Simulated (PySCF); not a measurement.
Mean polarisability (bohr³) of eight silicon and germanium compounds: PBE beside CAM-B3LYP, computed with PySCF for isolated molecules in the bases named; differences from unrounded values. The eight are the first of their class met in an unordered collection, after screening for sound electronic states; none was chosen by its value. Each molecule has one DFT geometry for both levels.

```json
[
 {"molecule": "GeCl4, SMILES [Ge]([Cl])([Cl])([Cl])[Cl]", "basis": "def2-TZVP", "CAM-B3LYP": "72.8", "PBE": "75.9", "difference": "3.2"},
 {"molecule": "C2H8FNSi2, SMILES C=C[Si@H](N)[SiH2]F", "basis": "def2-TZVP", "CAM-B3LYP": "84.2", "PBE": "89.1", "difference": "5.0"},
 {"molecule": "ClGe2H5, SMILES [GeH3][GeH2][Cl]", "basis": "def2-TZVPD", "CAM-B3LYP": "81.2", "PBE": "84.8", "difference": "3.6"},
 {"molecule": "C2H4F2Si, SMILES F/C=C(\\[SiH3])F", "basis": "def2-TZVP", "CAM-B3LYP": "51.7", "PBE": "54.3", "difference": "2.5"},
 {"molecule": "CH₅ClGeO₂, SMILES [CH3][Ge]([OH])([OH])[Cl]", "basis": "def2-TZVP", "CAM-B3LYP": "57.8", "PBE": "60.9", "difference": "3.1"},
 {"molecule": "C₃H₇FSi, SMILES [SiH3][C@H]1C[C@@H]1F", "basis": "def2-TZVP", "CAM-B3LYP": "60.7", "PBE": "63.6", "difference": "2.9"},
 {"molecule": "CH7NOSi, SMILES [SiH2](OC)N", "basis": "def2-TZVP", "CAM-B3LYP": "48.9", "PBE": "51.8", "difference": "2.8"},
 {"molecule": "Si(Cl)2(NH2)2 (Cl2H4N2Si), SMILES N[Si](Cl)(Cl)N", "basis": "def2-TZVP", "CAM-B3LYP": "60.1", "PBE": "63.4", "difference": "3.3"}
]
```

PBE lies below CAM-B3LYP in 0 and above it in 8 of the eight; the mean signed difference is 3.3 and the largest 5.0 bohr³.
